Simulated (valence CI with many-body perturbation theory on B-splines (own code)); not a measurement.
**Questions on Cm XXVI**

Level of theory: valence CI with perturbative core correlation (CI+MBPT): three valence electrons over a frozen Dirac-Fock core [Xe] 4f14, radial functions for each j: 7 s, 7 p, 8 d, 6 f, 4 g, 1 h, with the one-electron correlation potential Σ1, the two-electron term Σ2, the three-electron term Σ3, Breit, model QED; selected CI, second order for the rest, scaled by the run's own slope (own B-spline code, finite nucleus).

No measured spectrum was set against this ion. As an estimate, terms of the open shell hold to 2 to 4 % of their energy, and close levels can change places. Excitations out of the core, of the other parity, are not computed and may begin above about 88.5 eV (a cautious bound); beyond it only levels of the ground parity were kept, without lifetimes.

Levels are named by their leading jj configuration (3d3/2^4 stands for four electrons in 3d with j = 3/2), which in mixed levels can hold well under half, so a name can repeat and another be missing.

Rates and lifetimes use the calculated energies. Strong lines usually hold to 10 to 20 %, long lifetimes can be off by a factor of two.

Question: What is the ground level?

Answer: (5d3/2^3) J=3/2, composition 47 % 5d3 4F + 38 % 5d3 2D + 11 % 5d3 2P, g = 0.713.

Question: What is the ionisation energy?

Answer: 690.54 eV; NIST lists 689 ± 4 eV (theoretical).

Question: How well does LS coupling describe the low levels?

Answer: Among the lowest 20 levels the leading LS term, summed over configurations, holds 58 % on average. For single configurations the figures are 58 % in LS and 98 % in jj coupling. Terms mix most in the J = 5/2 level at 30.05 eV, where the leading one holds 39 %.

The run behind this took 1.9 min of wall time on one thread of Intel Xeon at 2.3 GHz. The host was shared with other jobs.
